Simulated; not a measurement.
All-electron atom: U2+ in [Rn] 5f3.75 6f0.25 (fractional occupations, a model configuration).

Method: scalar-relativistic Kohn-Sham, PBEsol, spin-polarised, spherical densities, point nucleus; open shells are filled with parallel spins first (spin-orbit coupling, left out, can overturn this in heavy ions); computed with a radial shooting solver on a logarithmic mesh with Libxc functionals.

Energy parts (Ry):
total: -55943.1291
kinetic: 65877.7297
electron-nucleus: -141640.3270
Hartree: 20749.4133
exchange-correlation: -929.9451

Orbitals (lengths in bohr, moments of r in powers of bohr; r(90%) holds 90 % of the orbital's charge):
| orbital | occ. | eigenvalue (Ry) | <r^2> | <r^4> | r(90%) |
|---|---|---|---|---|---|
| 1s down | 1 | -8532.049 | 0.0002613 | 1.952e-07 | 0.0253 |
| 1s up | 1 | -8532.049 | 0.0002613 | 1.952e-07 | 0.0253 |
| 2s up | 1 | -1595.932 | 0.003906 | 0.00002676 | 0.0895 |
| 2s down | 1 | -1595.932 | 0.003906 | 0.00002676 | 0.0895 |
| 2p up | 3 | -1325.231 | 0.003497 | 0.00002442 | 0.0874 |
| 2p down | 3 | -1325.231 | 0.003497 | 0.00002442 | 0.0874 |
| 3s up | 1 | -403.5120 | 0.02503 | 0.0009447 | 0.217 |
| 3s down | 1 | -403.4900 | 0.02503 | 0.0009447 | 0.217 |
| 3p up | 3 | -328.4134 | 0.02687 | 0.001129 | 0.228 |
| 3p down | 3 | -328.3905 | 0.02686 | 0.001129 | 0.228 |
| 3d up | 5 | -263.4735 | 0.02237 | 0.0008716 | 0.214 |
| 3d down | 5 | -263.4556 | 0.02237 | 0.0008715 | 0.214 |
| 4s up | 1 | -103.3826 | 0.1156 | 0.01912 | 0.458 |
| 4s down | 1 | -103.3673 | 0.1156 | 0.01912 | 0.458 |
| 4p up | 3 | -78.86389 | 0.1351 | 0.02662 | 0.498 |
| 4p down | 3 | -78.85069 | 0.1351 | 0.02662 | 0.498 |
| 4d up | 5 | -54.26420 | 0.1475 | 0.03350 | 0.530 |
| 4d down | 5 | -54.24986 | 0.1475 | 0.03348 | 0.530 |
| 4f up | 7 | -28.18362 | 0.1473 | 0.03880 | 0.550 |
| 4f down | 7 | -28.16162 | 0.1472 | 0.03871 | 0.550 |
| 5s up | 1 | -23.61729 | 0.4978 | 0.3476 | 0.942 |
| 5s down | 1 | -23.54200 | 0.4963 | 0.3453 | 0.940 |
| 5p up | 3 | -16.05563 | 0.6356 | 0.5778 | 1.07 |
| 5p down | 3 | -15.95423 | 0.6330 | 0.5729 | 1.07 |
| 5d up | 5 | -8.13122 | 0.8935 | 1.212 | 1.29 |
| 5d down | 5 | -8.00022 | 0.8889 | 1.201 | 1.29 |
| 6s up | 1 | -4.47220 | 2.436 | 8.500 | 2.10 |
| 6s down | 1 | -4.32214 | 2.460 | 8.701 | 2.11 |
| 6p up | 3 | -2.67706 | 3.703 | 20.25 | 2.61 |
| 6p down | 3 | -2.55458 | 3.779 | 21.20 | 2.64 |
| 5f up | 3.75 | -1.17367 | 2.739 | 16.50 | 2.43 |
| 7s up | 0 | -1.11522 | 13.85 | 276.5 | 5.02 |
| 6d up | 0 | -1.06760 | 8.632 | 120.9 | 4.10 |
| 7s down | 0 | -1.05887 | 14.00 | 279.1 | 5.04 |
| 5f down | 0 | -1.03279 | 2.918 | 19.52 | 2.52 |
| 6d down | 0 | -0.99321 | 8.990 | 130.2 | 4.19 |
| 6f up | 0.25 | -0.36861 | 55.42 | 4456 | 10.1 |

The highest occupied level is 6f up at -5.015 eV. The configuration is held as typed, so some empty levels lie below it. The density falls to 0.001 e/bohr^3 at r = 3.79 bohr. Spin moment in Bohr magnetons: 4.

Time and hardware: the run behind this took 0.46 s on one thread (processor not recorded).
